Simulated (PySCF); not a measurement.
C₂H₂BF₂N, SMILES F[C@H]1B(C=N1)F. Coordinates come from a PBE-D3(BJ)/def2-SVP optimisation. The structure was generated by enumeration; whether it is a known compound was not checked.

All values below come from PBE-D3(BJ)/def2-SVP (PySCF).

Harmonic wavenumbers (cm⁻¹): 154, 200, 368, 470, 578, 659, 797, 855, 919, 985, 1086, 1162, 1216, 1312, 1449, 1510, 3020, 3109. Rotational constants (GHz): 5.166, 3.819, 2.356; symmetry number 1.

Task: Work out the zero-point energy and the ideal-gas rigid-rotor harmonic-oscillator thermochemistry at 298.15 K and 1 atm.

Result: ZPE = ½ Σ hcν = ½ × 19849 cm⁻¹ = 118.72 kJ/mol. H − E(el) = 134.95 kJ/mol. Entropy in J/(mol K): translation 164.71, rotation 110.20, vibration 34.47, total 309.37. G − E(el) = 42.71 kJ/mol. Cp = 82.18 J/(mol K).
